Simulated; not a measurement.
Abstraction of F: Si2H3F3 + CBrCl2 → SiH(SiH2)F2 + CBrCl2F

Gas-phase species: Si2H3F3 `F[SiH2][SiH](F)F`, singlet; CBrCl2 `Cl[C](Cl)Br`, doublet; SiH(SiH2)F2, doublet; CBrCl2F (bromodichlorofluoromethane) `FC(Cl)(Cl)Br`, singlet. A radical takes F: the energy is the difference in strength between the Si–F bond broken and the C–F bond made.

Shapes, held fixed at every level: PBE0-D4/def2-TZVP. Flexible molecules stand in one conformer, not always the lowest. Programs: an electronic-structure code. Electronic energies: no zero-point or thermal term.

```json
{"level": "HF/def2-TZVPP", "kind": "Hartree–Fock", "ΔE (kJ/mol)": "+200.5", "less CCSD(T)/def2-TZVPP": "+33.6"}
{"level": "PBE-D4/def2-TZVPP", "kind": "GGA", "ΔE (kJ/mol)": "+150.7", "less CCSD(T)/def2-TZVPP": "-16.2"}
{"level": "B3LYP-D4/def2-TZVPP", "kind": "global hybrid", "ΔE (kJ/mol)": "+173.7", "less CCSD(T)/def2-TZVPP": "+6.8"}
{"level": "PBE0-D4/def2-TZVPP", "kind": "global hybrid", "ΔE (kJ/mol)": "+159.5", "less CCSD(T)/def2-TZVPP": "-7.4"}
{"level": "wB97X-V/def2-TZVPP", "kind": "range-separated hybrid", "ΔE (kJ/mol)": "+170.2", "less CCSD(T)/def2-TZVPP": "+3.3"}
{"level": "B2PLYP/def2-TZVPP", "kind": "double hybrid", "ΔE (kJ/mol)": "+176.8", "less CCSD(T)/def2-TZVPP": "+9.9"}
{"level": "CCSD(T)/def2-TZVPP", "kind": "coupled cluster or CI", "ΔE (kJ/mol)": "+166.9", "less CCSD(T)/def2-TZVPP": "0.0"}
```

The highest level, CCSD(T)/def2-TZVPP, gives ΔE = +166.9 kJ/mol; the levels span +150.7 to +200.5. The column of differences is taken from that level and isn't an error. No measured value is set beside it here. Open shells run unrestricted. Relativity is left out for Br. Outer-core shells of Br are correlated, in sets that cover them unevenly.

Run times: 27 timed runs behind this (inputs of 4 to 8 atoms) needed 0.7 s to 2.3 min of wall time each (median 3.9 s), on 2 to 4 threads of various AMD EPYC and Arm Neoverse processors (where recorded), plus one NVIDIA H100 GPU for one of the runs. Among them: PBE-D4/def2-TZVPP single point (4 runs, 4 to 8 atoms), 0.7 to 6.5 s each on 2 to 4 threads; PBE0-D4/def2-TZVP vibrational analysis (3 runs, 4 to 7 atoms), 30 s to 2.3 min each on 2 to 4 threads. This isn't a like-for-like benchmark. Some hosts and some GPUs were shared, and the program was a development build.
